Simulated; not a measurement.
Results of a calculation; reference values are marked as such.
All-electron atom: Ts0.75+ in [Rn] 5f14 6d10 7s2 7p(up 2.5, down 1.75) (fractional occupations, a model configuration).

Level of theory: scalar-relativistic Kohn-Sham, PBE, spin-polarised, spherical densities, finite nucleus; Fermi nuclear charge, rms radius 6.13 fm (estimated from 0.836 A^(1/3) + 0.57 fm) (a radial shooting solver on a logarithmic mesh with Libxc functionals).

Energy parts (eV):
| part | energy |
|---|---|
| total | -1439167.09 |
| kinetic | 1989032.02 |
| electron-nucleus | -3909742.40 |
| Hartree | 501769.39 |
| exchange-correlation | -20226.09 |

Orbitals (lengths in bohr, moments of r in powers of bohr; r(90%) holds 90 % of the orbital's charge):
| orbital | occ. | eigenvalue (eV) | r(90%) | <r> |
|---|---|---|---|---|
| 1s up | 1 | -217282.9 | 0.0173 | 0.008966 |
| 1s down | 1 | -217282.9 | 0.0173 | 0.008966 |
| 2s up | 1 | -45280.26 | 0.0601 | 0.03774 |
| 2s down | 1 | -45280.26 | 0.0601 | 0.03774 |
| 2p up | 3 | -32828.04 | 0.0647 | 0.03921 |
| 2p down | 3 | -32828.03 | 0.0647 | 0.03921 |
| 3s up | 1 | -12284.11 | 0.147 | 0.09922 |
| 3s down | 1 | -12284.10 | 0.147 | 0.09922 |
| 3p up | 3 | -8983.826 | 0.166 | 0.1105 |
| 3p down | 3 | -8983.820 | 0.166 | 0.1105 |
| 3d up | 5 | -7168.132 | 0.159 | 0.1026 |
| 3d down | 5 | -7168.127 | 0.159 | 0.1026 |
| 4s up | 1 | -3604.550 | 0.303 | 0.2115 |
| 4s down | 1 | -3604.543 | 0.303 | 0.2115 |
| 4p up | 3 | -2539.141 | 0.348 | 0.2416 |
| 4p down | 3 | -2539.134 | 0.348 | 0.2416 |
| 4d up | 5 | -1849.967 | 0.367 | 0.2499 |
| 4d down | 5 | -1849.959 | 0.367 | 0.2499 |
| 4f up | 7 | -1234.858 | 0.358 | 0.2361 |
| 4f down | 7 | -1234.851 | 0.358 | 0.2361 |
| 5s up | 1 | -991.1898 | 0.582 | 0.4142 |
| 5s down | 1 | -991.1764 | 0.582 | 0.4142 |
| 5p up | 3 | -632.4476 | 0.685 | 0.4853 |
| 5p down | 3 | -632.4356 | 0.685 | 0.4853 |
| 5d up | 5 | -376.8308 | 0.780 | 0.5439 |
| 5d down | 5 | -376.8159 | 0.780 | 0.5439 |
| 5f up | 7 | -146.3359 | 0.930 | 0.6251 |
| 5f down | 7 | -146.3157 | 0.930 | 0.6251 |
| 6s up | 1 | -212.2205 | 1.15 | 0.8215 |
| 6s down | 1 | -212.1866 | 1.15 | 0.8215 |
| 6p up | 3 | -109.2344 | 1.45 | 1.024 |
| 6p down | 3 | -109.2045 | 1.45 | 1.024 |
| 6d up | 5 | -37.3349 | 1.97 | 1.348 |
| 6d down | 5 | -37.2387 | 1.96 | 1.345 |
| 7s up | 1 | -30.6753 | 2.65 | 1.860 |
| 7s down | 1 | -30.3709 | 2.64 | 1.854 |
| 7p up | 2.5 | -11.7189 | 3.97 | 2.716 |
| 7p down | 1.75 | -11.2650 | 4.00 | 2.726 |

The highest occupied level is 7p down at -11.265 eV. Spin moment in Bohr magnetons: 0.75. Summed over all electrons, <r^2> = 86.32 bohr^2, which gives a Langevin (diamagnetic) susceptibility term of -68.4 x 10^-6 cm^3/mol.

Run on one thread of a shared host, so times are rough (AMD EPYC 7R43 64-Core Processor): 0.37 s of CPU time, 0.37 s wall, 14 iterations on 2420 mesh points.
